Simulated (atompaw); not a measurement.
# What one change does to a pseudopotential (californium, PAW (atompaw))

atompaw 4.2.0.5 input, output lines left out:

```
Cf 98
GGA-PBESOL scalarrelativistic loggrid 2001 logderivrange -4 5 226
7 7 6 5 0 0
7 0 1
7 1 0
6 2 1
5 3 10
0 0 0
c
c
c
c
c
c
v
c
c
c
c
v
v
c
c
c
v
c
v
3
3.00 2.80 2.65 2.85
y
3.2
n
n
y
2.85
n
y
0.7
n
custom polynom gramschmidtortho sinc
4 0 troulliermartins
3.00
3.00
3.00
2.95
3.00
3.00
1.10
1.10
```

All-electron outer shells of the reference configuration (PBEsol, scalar-relativistic, ld1.x):

```
shell  level (eV)  outermost node (bohr)  outermost maximum (bohr)
   5d     -126.25                   0.39                      0.71
   6s      -56.19                   0.69                      1.18
   6p      -24.04                   0.79                      1.44
   7s       -4.03                   1.56                      3.29
   5f       -3.93                   0.38                      0.87
   7p       -0.98                   2.06                      5.16
   6d       -0.81                   0.95                      2.44
```

Change: all radii scaled by about 0.76 (s 2.28, p 2.28, d 2.28, f 0.84 bohr); local potential troulliermartins scheme with l = 4 at 0 Ry, radius 2.00 bohr; augmentation sinc compensation charge, radius 2.12 bohr; PAW radius 2.28 bohr; waves and projectors: custom polynom gramschmidtortho; core correction smooth core density matched at 2.16 bohr.

Cutoffs: the cutoffs (Ry, on a coarse ladder) from which the occupation-weighted sum of valence levels, in a spherical-Bessel basis at the reference potential, stays within 10 and 1 mRy of its value at 400 Ry; they do not see the model core or the augmentation charge, which bear on the density cutoff.

Q: What does the change do?

A: The potential gets harder (160 Ry and 260 Ry → 200 Ry and 260 Ry); both files keep a bound ghost (s). A smaller radius makes the pseudo-wave follow the all-electron one further in, where it bends more sharply, so more plane waves are needed.

```tsv
quantity	base	changed
cutoff, loose	160 Ry	200 Ry
cutoff, tight	260 Ry	260 Ry
loose cutoff by channel (10 mRy a level)	s 6 Ry, p 8 Ry, d 8 Ry, f 90 Ry	s 8 Ry, p 12 Ry, d 8 Ry, f 120 Ry
bound ghosts	s	s
lowest overlap eigenvalue by channel	s 0.02, p 0.88, d 0.88, f 0.99	s 0.45, p 0.50, d 0.95, f 1.00
```

 A true bound ghost makes a file unfit for plane-wave use even where its test errors are small: the radial tests pick states by their node count and pass the ghost by. The cutoffs see the waves, projectors and local potential, not the compensation charge or the core.

Timing: two timed runs behind this needed 67 s of wall time each, on one thread (processor not recorded).
